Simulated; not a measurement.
PBE against PBE0 for Mo(O)2Cl. Each level is taken at its own relaxed geometries (where no basis is named, def2-TZVP with def2 ECPs; DFT functionals carry a dispersion term only where D3 is named).

The structure compared is the lowest at PBE0 among those that both levels reach and that pass the checks made (modes over 15 cm⁻¹, clear bonding, no singlet with degenerate open orbitals and, where defined, T1 under 0.022 for singlets or 0.03 for open shells and <S²> within 0.1 of the pure value). Its geometry at PBE0:

```xyz
4

Mo     0.1639     0.1167     0.2411
O      1.5455    -0.6030    -0.3695
O     -0.6478    -0.9188     1.2747
Cl    -1.0617     1.4050    -1.1464
```
Charge 0, spin multiplicity 2.

| quantity | PBE | r2SCAN | B3LYP (VWN5) | PBE0 |
|---|---|---|---|---|
| mean Cl–Mo bond of the doublet (Å) | ___ | 2.257 | 2.275 | 2.255 |
| mean O–Mo bond of the doublet (Å) | ___ | 1.685 | 1.687 | 1.673 |
| highest mode of the doublet (cm⁻¹) | ___ | 1037 | 1035 | 1066 |
| harmonic zero-point energy of the doublet (kcal/mol) | ___ | 4.45 | 4.38 | 4.51 |

**Question.** Estimate the withheld PBE values from the levels shown.

**Answer.** 
- mean Cl–Mo bond of the doublet (Å), PBE: 2.264
- mean O–Mo bond of the doublet (Å), PBE: 1.696
- highest mode of the doublet (cm⁻¹), PBE: 1002
- harmonic zero-point energy of the doublet (kcal/mol), PBE: 4.32

PBE − PBE0: mean Cl–Mo bond of the doublet (Å) +0.009; mean O–Mo bond of the doublet (Å) +0.023; highest mode of the doublet (cm⁻¹) -64; harmonic zero-point energy of the doublet (kcal/mol) -0.19.

Open shells are unrestricted. Only some starts were tried; other isomers or loose complexes may lie lower. Multiplicity 4 is left out (unconverged or unlike at the two levels, or too high above the lowest end found). Modes are matched by rank, not by symmetry. The multiplicity alone is fixed; the levels may sit in different spatial states. 

PBE0 is itself an approximate functional, so these are differences between two approximations. Differences are taken before rounding.
Like structures have the same bonds, angles within 12° and torsions within 30°; open shells and d-metal species must also agree within 0.045 Å and 12 % in the top mode, and such a diatomic may not be both longer by over 0.015 Å and stiffer by over 3 % at one level, to screen out the grossest mismatches of electronic state.
Spin–orbit coupling is left out, which matters for heavy atoms.
Bonds are judged by distance (1.2 times the sum of covalent radii, 1.32 for bridging hydrogen, 1.5 where pieces are held stiffly; atoms across a flat four-ring of two O, N, S or halogen bridges, and doubly bridged s-block atoms, are not joined).
